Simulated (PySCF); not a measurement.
Species: C6H10NPS.
InChI=1S/C6H10NPS/c1-5-6(7(2)3)8-4-9-5/h4H,1-3H3

Torsions of this conformer, `[CH3:1][c:2]1[s:3][cH:4][p:5][c:6]1[N:7]([CH3:8])[CH3:9]`: P5–C6–N7–C8 27°.

The closed-shell ground state was solved at several levels (PySCF, density fitting, gas phase, non-relativistic). Geometry: PBE0-D3(BJ)/def2-SVP; no solvent, vibrations or thermal averaging.

```tsv
level	basis functions	total energy (Eh)	HOMO (eV)	LUMO (eV)	gap (eV)	dipole (D)
PBE0/pcSseg-1	217	-1028.2476	-5.93	-1.14	4.79	1.68
HF/pcSseg-1	217	-1025.5978	-8.35	2.06	10.41	1.47
```

**Question.** What might wB97X-D/def2-SVPD (271 basis functions) give for the same quantities?

**Answer.** Total energy -1028.4008 Eh, HOMO -7.71 eV, LUMO 0.46 eV, gap 8.17 eV, dipole 1.65 D.

**Question.** Over all these levels, which gives the widest orbital gap and which the narrowest?

**Answer.** HF/pcSseg-1 (Hartree–Fock, all exact exchange) has the widest, 10.41 eV, and PBE0/pcSseg-1 (global hybrid, 25 % exact exchange) the narrowest, 4.79 eV. The two share the basis. From the narrowest to the widest the HOMO moves by -2.42 eV and the LUMO by +3.20 eV. The HOMO need not be the same orbital at Hartree–Fock and at DFT levels.

**Question.** How far do the dipole and the HOMO energy spread over the levels?

**Answer.** The dipole runs from 1.47 to 1.68 D (mean 1.60 D) and the HOMO from -8.35 to -5.93 eV.

wB97X-D is run here without its empirical dispersion term; that term would change no orbital, density or response property at a fixed geometry.

Wall-clock times with 19 atoms in the input: HF/pcSseg-1 NMR shielding, 19 s; PBE0/pcSseg-1 NMR shielding, 37 s; TDDFT wB97X-D/def2-SVPD, 4.1 min. They ran on one thread of Arm Neoverse V2. This isn't a like-for-like benchmark. The hosts were shared, so the times are rough.
